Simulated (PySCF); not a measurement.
A PySCF script (with the pyscf-properties extension) for the NMR shieldings of SMILES C=C[C@H](CO)[GaH2-][NH3+], C₄H₁₂GaNO, on a GFN2-xTB geometry:

```python
import basis_set_exchange as bse
import numpy as np
from pyscf import gto, dft
from pyscf.prop import nmr

atoms = """
C    -0.941162   -1.644859    1.090616
C    -0.785679   -0.339000    1.271874
C    -0.705838    0.671500    0.189365
C    -1.674048    0.443453   -0.965327
O    -0.849263    0.069676   -2.082225
Ga    1.022399    0.287926   -0.894891
N     2.419944    0.532842    0.828302
H    -0.972201   -2.336308    1.916586
H    -1.059640   -2.066297    0.104315
H    -0.652108    0.042849    2.281392
H    -0.863863    1.669932    0.609729
H    -2.390624   -0.359680   -0.754079
H    -2.227165    1.356382   -1.217177
H    -1.375952   -0.106946   -2.871576
H     1.447704   -1.187137   -1.071643
H     1.697852    1.358626   -1.793825
H     3.383051    0.340301    0.566058
H     2.386990    1.444361    1.278142
H     2.129799   -0.168369    1.506903
"""
names = dict.fromkeys(["C", "O", "Ga", "N", "H"], "pcSseg-1")
basis = {el: gto.basis.parse(bse.get_basis(n, elements=[el], fmt="nwchem")) for el, n in names.items()}
mol = gto.M(atom=atoms, basis=basis, charge=0, verbose=0)
mf = dft.RKS(mol, xc="PBE0")
mf.grids.level = 2
mf.grids.alignment = dft.numint.BLKSIZE   # the property module wants whole blocks of grid points
mf.conv_tol = 1e-9
mf.kernel()

calc = nmr.RKS(mf)   # GIAO
C = mf.mo_coeff
Co = C[:, mf.mo_occ > 0]
resp = mf.gen_response(singlet=True, hermi=2)
def vind(x):   # induced exchange potential for any number of trial vectors
    d = np.einsum("pi,xij,qj->xpq", C, 2 * x.reshape(-1, C.shape[1], Co.shape[1]), Co, optimize=True)
    return np.einsum("xpq,pi,qj->xij", resp(d - d.transpose(0, 2, 1)), C, Co, optimize=True).ravel()
mo1, _ = nmr.rhf.solve_mo1(calc, with_cphf=vind)
sigma = calc.kernel(mo1)
for i, s in enumerate(sigma):   # ppm
    print("%2d %-2s %9.2f" % (i, mol.atom_pure_symbol(i), np.trace(s) / 3))
```

**Question.** Give the expected output.

**Answer.** 
```
 0 C      75.11
 1 C      30.23
 2 C     142.61
 3 C     109.13
 4 O     287.61
 5 Ga   1508.27
 6 N     240.06
 7 H      26.53
 8 H      26.18
 9 H      24.81
10 H      29.28
11 H      27.63
12 H      27.04
13 H      30.64
14 H      27.48
15 H      26.95
16 H      30.32
17 H      30.41
18 H      29.62
```

These numbers come from an equivalent density-fitted implementation of the same equations, which agrees with the script to about 0.01 ppm for H and up to a few tenths of a ppm for heavy atoms, so last digits may differ.

Relativistic effects, spin–orbit coupling among them, are left out; they matter for Ga and for the light atoms bonded to it.

Size and cost of the density-fitted run: 203 basis functions, 90 s wall time on 1 thread of an Arm Neoverse N1, shared host; peak memory 1 GiB.
